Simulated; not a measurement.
Species: the mendelevium ion Md3+. Configuration: [Rn] 5f12 (the NIST ground configuration). Method: Dirac Kohn-Sham, PBE, spin-unpolarised, spherical densities, finite nucleus; open shells fill j = l - 1/2 first; Fermi nuclear charge, rms radius 5.89 fm (estimated from 0.836 A^(1/3) + 0.57 fm); computed with a radial shooting solver on a logarithmic mesh with Libxc functionals.

Normalised radial functions P(r) = r R(r) (large component), r in bohr:

```
   r/bohr * 6s1/2, o 5f7/2 (the largest magnitude, 1.06, reaches the edge; | marks zero, & curves that meet)
 0.002147                             o  *
 0.002887                             o   *
 0.003851                             o   *
 0.005177                             o   *
  0.00696                             o  *
 0.009284                             o *
  0.01248                             &
  0.01678                           * o
  0.02238                         *   o
  0.03009                       *     o
  0.04046                         *   |o
  0.05396                             * o
  0.07255                             |  o  *
  0.09676                             |     o *
   0.1301                             | *       o
   0.1749                     *       |             o
   0.2333                   *         |            o
   0.3136                             |*    o
   0.4217                      o      |              *
   0.5624         o                   |         *
   0.7562  o              *           |
    1.017  * o                        |
    1.356    *      o                 |
    1.823                *  o         |
    2.431                        o*   |
    3.269                           o*|
    4.395                             &
```

6s1/2: eigenvalue -91.007 eV, 5 radial nodes at r = 0.0129, 0.0543, 0.140, 0.306, 0.651 bohr, <r> = 1.22 bohr, 90 % of the charge inside 1.73 bohr. 5f7/2: eigenvalue -34.351 eV, 1 radial node at r = 0.366 bohr, <r> = 1.05 bohr, 90 % of the charge inside 1.67 bohr.

Time and hardware: the run behind this took 0.26 s of wall time on one thread of Arm Neoverse N1. The host was shared, so the time is rough.
